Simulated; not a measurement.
Species: Cf IV. Configuration: [Rn] 5f9 (the NIST ground configuration). Method: Dirac Kohn-Sham, BLYP, spin-unpolarised, spherical densities, finite nucleus; open shells are shared between the two j in proportion to 2j + 1; Fermi nuclear charge, rms radius 5.84 fm (estimated from 0.836 A^(1/3) + 0.57 fm); computed with a radial shooting solver on a logarithmic mesh with Libxc functionals.

Normalised radial functions P(r) = r R(r) (large component), r in bohr:

r,6p1/2
0.0006895,0.0117
0.0007963,0.0132
0.0009197,0.0150
0.001071,0.0171
0.001236,0.0194
0.001428,0.0220
0.001662,0.0253
0.00192,0.0288
0.002217,0.0329
0.002581,0.0380
0.002981,0.0435
0.00347,0.0504
0.004008,0.0579
0.004629,0.0665
0.005388,0.0770
0.006223,0.0882
0.007187,0.1008
0.008367,0.1154
0.009662,0.1303
0.01116,0.1457
0.01299,0.1618
0.015,0.1757
0.01733,0.1868
0.02017,0.1931
0.0233,0.1913
0.0269,0.1794
0.03132,0.1525
0.03617,0.1116
0.04177,0.0549
0.04863,-0.0198
0.05616,-0.0988
0.06538,-0.1796
0.07551,-0.2391
0.0872,-0.2655
0.1015,-0.2412
0.1172,-0.1608
0.1354,-0.0305
0.1576,0.1358
0.182,0.2798
0.2102,0.3629
0.2448,0.3413
0.2827,0.2034
0.3264,-0.0237
0.38,-0.2907
0.4389,-0.4821
0.5069,-0.5369
0.5901,-0.4061
0.6815,-0.1236
0.787,0.2421
0.9162,0.6158
1.058,0.8733
1.232,0.9942
1.423,0.9653
1.643,0.8309
1.913,0.6294
2.209,0.4327
2.551,0.2658
2.97,0.1392
3.43,0.0656
3.961,0.0264
4.611,0.0083
5.325,0.0022

6p1/2: eigenvalue -61.801 eV, 4 radial nodes at r = 0.0468, 0.139, 0.322, 0.717 bohr, <r> = 1.43 bohr, 90 % of the charge inside 2.05 bohr.

Run time: the calculation behind this needed 0.18 s on one thread of Arm Neoverse V2. The host was shared, so the time is rough.
